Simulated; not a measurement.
Species: the nobelium ion No2+. Configuration: [Rn] 5f14. Method: non-relativistic Kohn-Sham, PBE, spin-polarised, spherical densities, point nucleus; relativity is left out, which matters for an element this heavy; computed with a radial shooting solver on a logarithmic mesh with Libxc functionals.

Local quantities along the radius. ELF = 1/(1 + alpha^2) is the electron localisation function; alpha = (tau - tau_W)/tau_unif compares the Pauli kinetic energy density with that of the uniform gas (summed over spins).

r (bohr),ELF,alpha
0.001026,0.999,0.02725
0.001379,0.999,0.03003
0.001855,0.999,0.03422
0.002493,0.998,0.04082
0.003352,0.997,0.05176
0.004507,0.995,0.07122
0.00606,0.988,0.1091
0.008147,0.965,0.1908
0.01095,0.872,0.3839
0.01473,0.598,0.8197
0.0198,0.351,1.361
0.02641,0.411,1.196
0.03551,0.647,0.7380
0.04774,0.680,0.6856
0.06418,0.455,1.095
0.08629,0.442,1.123
0.116,0.657,0.7230
0.156,0.481,1.038
0.2097,0.413,1.191
0.2819,0.711,0.6370
0.3791,0.452,1.101
0.5096,0.351,1.359
0.6852,0.701,0.6527
0.9139,0.493,1.014
1.229,0.394,1.240
1.652,0.568,0.8717
2.221,0.493,1.013
2.986,0.149,2.392
4.015,0.008,11.38
5.397,0.000,128.9

On this mesh the ELF has minima near r = 0.023, 0.075, 0.18, 0.44, 1.1 bohr, which separate the shells, and maxima near 0.041 (0.70), 0.12 (0.66), 0.28 (0.71), 0.69 (0.70), 1.9 (0.58).

Self-consistent cycle (total energy in hartree, residual of the potential): 1: -32783.19668, 1e+01; 2: -32792.17640, 4e+00; 3: -32793.91978, 1e+00; 4: -32793.84678, 9e-01; 5: -32793.98534, 2e-01; 6: -32793.98912, 1e-01; 7: -32793.99174, 4e-02; 8: -32793.99203, 1e-02; 9: -32793.99207, 6e-04; 10: -32793.99207, 3e-04; 11: -32793.99207, 3e-05; 12: -32793.99207, 2e-06; 13: -32793.99207, 2e-08.

Cost: the run behind this took 0.49 s (wall time) on one thread of Arm Neoverse N1. The host was shared, so the time is rough.
